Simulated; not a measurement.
Values are calculated unless marked as measured or tabulated.
The radium ion Ra3+, 85 electrons, occupied as [Hg] 6p5.

Code: a radial shooting solver on a logarithmic mesh with Libxc functionals. Model: Dirac Kohn-Sham, BLYP, spin-unpolarised, spherical densities, finite nucleus; open shells are shared between the two j in proportion to 2j + 1; Fermi nuclear charge, rms radius 5.7211 fm.

Energy parts (Ry):
part                        energy
total                  -50076.2225
kinetic                 59920.8954
electron-nucleus      -127857.8751
Hartree                 18744.8114
exchange-correlation     -884.0542

Orbitals (lengths in bohr, moments of r in powers of bohr; r(90%) holds 90 % of the orbital's charge):
orbital     occ.  eigenvalue (Ry)  r(90%)   <1/r>      <r>
1s1/2          2        -7638.982  0.0269   113.4  0.01457
2s1/2          2        -1404.039  0.0953   28.42  0.06046
2p1/2          2        -1353.032  0.0829   28.39  0.04921
2p3/2          4        -1126.968  0.0957   21.65  0.05889
3s1/2          2        -349.5480   0.232   10.38   0.1572
3p1/2          2        -326.1530   0.224   10.30   0.1480
3p3/2          4        -274.6979   0.248   8.524   0.1655
3d3/2          4        -236.6357   0.223   8.426   0.1431
3d5/2          6        -225.9630   0.229   8.052   0.1484
4s1/2          2        -87.06289   0.493   4.439   0.3438
4p1/2          2        -76.62881   0.498   4.331   0.3429
4p3/2          4        -63.52734   0.548   3.719   0.3786
4d3/2          4        -46.62573   0.561   3.533   0.3779
4d5/2          6        -44.19179   0.577   3.402   0.3889
4f5/2          6        -22.06573   0.602   3.112   0.3850
4f7/2          8        -21.46058   0.610   3.063   0.3906
5s1/2          2        -19.50410    1.04   1.928   0.7322
5p1/2          2        -15.61486    1.10   1.815   0.7677
5p3/2          4        -12.73405    1.21   1.591   0.8489
5d3/2          4         -7.07257    1.43   1.354   0.9771
5d5/2          6         -6.66251    1.48   1.306    1.008
6s1/2          2         -4.25625    2.34  0.7989    1.649
6p1/2    1.66667         -3.19001    2.65  0.7040    1.851
6p3/2    3.33333         -2.73098    2.96  0.6212    2.063

The highest occupied level is 6p3/2 at -37.157 eV. Summed over all electrons, <r^2> = 51.29 bohr^2, which gives a Langevin (diamagnetic) susceptibility term of -40.6 x 10^-6 cm^3/mol. The electron density at the nucleus is 4.436e+06 e/bohr^3. The density falls to 0.001 e/bohr^3 at r = 3.75 bohr.

Timing: the run behind this took 0.2 s of wall time on one thread (processor not recorded).
